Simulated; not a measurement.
Tb2+, configuration [Xe] 4f9 (the NIST ground configuration). Calculated with a radial shooting solver on a logarithmic mesh with Libxc functionals: Dirac Kohn-Sham, LDA (Slater exchange, Perdew-Wang correlation), spin-unpolarised, spherical densities, finite nucleus; open shells fill j = l - 1/2 first; Fermi nuclear charge, rms radius 5.06 fm.

Normalised radial functions P(r) = r R(r) (large component), r in bohr:

```
   r/bohr * 4d5/2 (the largest magnitude, 1.39, reaches the edge; | marks zero)
 0.004062                             *
 0.005505                             *
 0.007461                             *
  0.01011                             *
   0.0137                             *
  0.01857                             *
  0.02517                             |*
  0.03384                             | *
  0.04586                             |   *
  0.06216                             |      *
  0.08424                             |          *
   0.1142                             |              *
   0.1547                             |              *
   0.2097                             |        *
   0.2842                         *   |
   0.3821          *                  |
   0.5178  *                          |
   0.7018     *                       |
   0.9512               *             |
    1.289                       *     |
    1.747                            *|
    2.368                             *
    3.209                             *
    4.314                             *
    5.847                             *
    7.924                             *
    10.74                             *
```

4d5/2: eigenvalue -157.70 eV, 1 radial node at r = 0.263 bohr, <r> = 0.629 bohr, 90 % of the charge inside 0.947 bohr.

Run time: the calculation behind this took 0.21 s of wall time on one thread (processor not recorded).
